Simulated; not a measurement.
Effect of the nuclear size on neutral livermorium, [Rn] 5f14 6d10 7s2 7p4. Method: Dirac Kohn-Sham, LDA (Slater exchange, Perdew-Wang correlation), spin-unpolarised, spherical densities, finite nucleus; open shells are shared between the two j in proportion to 2j + 1; Fermi nuclear charge, rms radius 6.12 fm; computed with a radial shooting solver on a logarithmic mesh with Libxc functionals. The rms radius is varied about that value; shifts are against it.

rms radius (fm)  total energy shift (eV)  density at nucleus (e/bohr^3)  1s1/2 shift (meV)  2s1/2 shift (meV)  6s1/2 shift (meV)  6p1/2 shift (meV)  7s1/2 shift (meV)  7p1/2 shift (meV)  7p3/2 shift (meV)
5.0144                             -1390                      6.165e+07            -483000            -109000               -603               -103              -92.6              -8.92               4.02
5.8899                              -292                       5.23e+07            -101000             -22700               -126              -21.7              -19.4              -1.88              0.846
6.1226                                 0                      5.027e+07              0.000              0.000              0.000              0.000              0.000              0.000              0.000
6.3369                               269                      4.853e+07              93400              20900                116               20.0               17.8               1.74             -0.780
7.5798                              1820                       4.04e+07             634000             142000                785                137                120               11.9              -5.32

Slopes of the eigenvalues against <r^2> in GHz/fm^2, as finite differences over the two radii next to the reference (eigenvalue slopes, not the field-shift constants of lines): 1s1/2 8620000, 2s1/2 1930000, 6s1/2 10700, 6p1/2 1850, 7s1/2 1650, 7p1/2 160, 7p3/2 -71.9.

Run times: 5 timed runs behind this needed 0.22 to 0.23 s of wall time each (median 0.23 s), on one thread (processor not recorded).
